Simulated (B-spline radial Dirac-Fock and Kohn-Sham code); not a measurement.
# Satellites and hypersatellites of the K lines of Cm³⁺

System: Cm³⁺, [Rn] 5f6 6d1 (an excited configuration).

Method: Dirac-Fock energy differences between relaxed states, corrected for Breit and QED terms. Computed with a radial atomic solver. Each two-hole energy is an average over J within one jj subconfiguration, not an observable level; in light atoms, where LS coupling holds, the j-resolved values are not observed lines, and for a K spectator the Kα1 hypersatellite is nearly forbidden. Correlation energy is missing from these numbers.

Lines without a spectator: Kα2 (K-L2) 104577.2 eV, Kα1 (K-L3) 109259.5 eV, Kβ3 (K-M2) 122282.1 eV, Kβ1 (K-M3) 123382.0 eV. Shifts in eV with one spectator hole (a dash: not computed, or left out as unreliable):

```tsv
spectator hole	Kα2	Kα1	Kβ3	Kβ1
K (1s)	+1515.5	+1726.3	+1992.4	+2043.4
L2 (2p1/2)	+219.7	+325.4	–	+547.8
L3 (2p3/2)	+114.6	+144.9	+323.1	–
M2 (3p1/2)	–	+57.0	+93.9	+113.1
M3 (3p3/2)	+19.93	–	+62.1	+66.3
M4 (3d3/2)	+5.43	+3.50	–	–
M5 (3d5/2)	-1.08	+5.09	–	–
```
